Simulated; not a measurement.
**A relaxation, step by step**

C2H7BO2, singlet, PBE0-D4/def2-TZVP. Settings:

```yaml
hamiltonian: {xc: pbe0, dispersion: d4}
relax: {f_tol: 0.005, max_steps: 200}
```

Start, a step off a saddle point along its unstable mode:

```
12
angstrom
B -0.1153 -0.1772 -0.1250
O 1.5296 0.2106 -0.5572
O -0.1847 -1.4901 0.3001
C 0.1515 -0.5311 1.3601
H 1.4222 0.2739 0.2659
C -1.1005 0.7073 -0.9552
H 1.9524 -0.6418 -0.7896
H 1.0856 -0.8328 1.8753
H -0.6328 -0.2760 2.0535
H -1.2125 0.3748 -1.9897
H -2.0747 0.6187 -0.4680
H -0.8206 1.7638 -0.9704
```

```tsv
step	energy less the last (meV)	largest force component (eV/Å)
1	1246.2	12.256
2	263.4	0.983
3	145.8	0.774
4	82.6	1.737
5	31.9	0.574
6 (rejected trial)	360.6	1.972
7	10.7	0.253
8	2.9	0.092
9	2.4	0.070
10	1.0	0.104
11	0.4	0.055
12	0.4	0.035
13	0.0	0.024
14	0.0	0.004
```

Step 11, positions (Å) and forces (eV/Å):

```csv
atom,x,y,z,Fx,Fy,Fz
B1,-0.157,-0.120,-0.014,0.026,-0.055,0.001
O2,1.494,0.121,-0.702,-0.017,-0.017,-0.008
O3,-0.167,-1.481,0.293,-0.004,0.044,-0.005
C4,0.019,-0.581,1.438,-0.010,-0.001,-0.012
H5,2.016,0.610,-0.058,0.024,0.031,0.018
C6,-1.102,0.733,-0.924,-0.022,0.014,0.001
H7,1.793,-0.799,-0.658,-0.007,-0.009,-0.002
H8,0.985,-0.705,1.932,-0.006,0.002,-0.002
H9,-0.814,-0.606,2.138,0.005,0.000,-0.001
H10,-1.100,0.380,-1.960,0.003,0.006,0.022
H11,-2.128,0.653,-0.553,0.024,0.011,-0.009
H12,-0.838,1.794,-0.931,-0.016,-0.026,-0.002
```

Last step (14):

```xyz
12
angstrom
B -0.1498 -0.1211 -0.0174
O 1.4926 0.1133 -0.7023
O -0.1643 -1.4823 0.2874
C 0.0164 -0.5848 1.4346
H 2.0186 0.6313 -0.0827
C -1.1003 0.7333 -0.9209
H 1.7971 -0.8034 -0.6321
H 0.9783 -0.7109 1.9342
H -0.8212 -0.6068 2.1292
H -1.1077 0.3797 -1.9563
H -2.1231 0.6576 -0.5411
H -0.8364 1.7943 -0.9326
```

Hardware: 4 CPU threads of an Arm Neoverse V2, shared host. Wall time about 32 s.
